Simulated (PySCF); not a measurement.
A PySCF script (with the pyscf-properties extension) for the NMR shieldings of SMILES [SiH3]N(c1c([SiH3])cco1)[SiH3], C$_{4}$H$_{11}$NOSi$_{3}$, on a GFN2-xTB geometry:

```python
import basis_set_exchange as bse
import numpy as np
from pyscf import gto, dft
from pyscf.prop import nmr

atoms = """
Si    1.981639    1.296260   -1.153201
C     1.304449   -0.168708   -0.228237
C     2.121099   -1.248615    0.238608
C     1.331744   -2.085545    0.945694
O     0.056435   -1.612855    0.956438
C     0.048968   -0.463032    0.245561
N    -1.175172    0.142727    0.196026
Si   -1.672666    1.214292   -1.084429
Si   -2.240978   -0.461454    1.458416
H     3.392517    1.433479   -0.773457
H     1.270022    2.526312   -0.796545
H     1.919678    1.095509   -2.607689
H     3.170870   -1.357225    0.054092
H     1.515374   -2.999436    1.473698
H    -3.076250    0.903256   -1.358067
H    -1.544102    2.597953   -0.621421
H    -0.845768    0.928784   -2.251799
H    -1.528478   -0.338882    2.726927
H    -3.386425    0.443370    1.403043
H    -2.648105   -1.835511    1.173307
"""
names = dict.fromkeys(["Si", "C", "O", "N", "H"], "pcSseg-1")
basis = {el: gto.basis.parse(bse.get_basis(n, elements=[el], fmt="nwchem")) for el, n in names.items()}
mol = gto.M(atom=atoms, basis=basis, charge=0, verbose=0)
mf = dft.RKS(mol, xc="PBE0")
mf.grids.level = 2
mf.grids.alignment = dft.numint.BLKSIZE   # the property module wants whole blocks of grid points
mf.conv_tol = 1e-9
mf.kernel()

calc = nmr.RKS(mf)   # GIAO
C = mf.mo_coeff
Co = C[:, mf.mo_occ > 0]
resp = mf.gen_response(singlet=True, hermi=2)
def vind(x):   # induced exchange potential for any number of trial vectors
    d = np.einsum("pi,xij,qj->xpq", C, 2 * x.reshape(-1, C.shape[1], Co.shape[1]), Co, optimize=True)
    return np.einsum("xpq,pi,qj->xij", resp(d - d.transpose(0, 2, 1)), C, Co, optimize=True).ravel()
mo1, _ = nmr.rhf.solve_mo1(calc, with_cphf=vind)
sigma = calc.kernel(mo1)
for i, s in enumerate(sigma):   # ppm
    print("%2d %-2s %9.2f" % (i, mol.atom_pure_symbol(i), np.trace(s) / 3))
```

Question: What does it print?

Answer: 
```
 0 Si    433.68
 1 C     102.06
 2 C      60.75
 3 C      48.64
 4 O      35.44
 5 C      17.69
 6 N     221.58
 7 Si    397.56
 8 Si    403.53
 9 H      27.31
10 H      26.98
11 H      26.95
12 H      25.22
13 H      24.59
14 H      26.77
15 H      26.53
16 H      26.62
17 H      27.00
18 H      27.15
19 H      26.65
```

These numbers come from an equivalent density-fitted implementation of the same equations, which agrees with the script to about 0.01 ppm for H and up to a few tenths of a ppm for heavy atoms, so last digits may differ.

Question: Turn these shieldings into chemical shifts. Shifts are taken against calculated references (same method and geometry level): $^{29}$Si (σ = 349.16 ppm) and $^{13}$C (σ = 186.93 ppm) and $^{1}$H (σ = 31.72 ppm) against TMS; $^{17}$O (σ = 336.08 ppm) vs H2O; $^{15}$N (σ = 267.73 ppm) vs NH3.

Answer: Averaging equivalent atoms: Si 7/8: -51.4; Si 0: -84.5; C 5: 169.2; C 3: 138.3; C 2: 126.2; C 1: 84.9; O 4: 300.6; N 6: 46.2; H 13: 7.12; H 12: 6.50; H 14/15/16/17/18/19: 4.93; H 9/10/11: 4.64 ppm. Unscaled 17O shifts of doubly bonded oxygen tend to come out too high, by tens of ppm or more. Experimental scales use liquid or dissolved standards, which lie at an offset from isolated NH3 (liquid NH3: subtract about 20 ppm) and H2O (liquid H2O: subtract about 36 ppm).

Size and cost of the density-fitted run: 229 basis functions, 2 min wall time on 1 thread of an Arm Neoverse N1, shared host; peak memory 1.1 GiB.
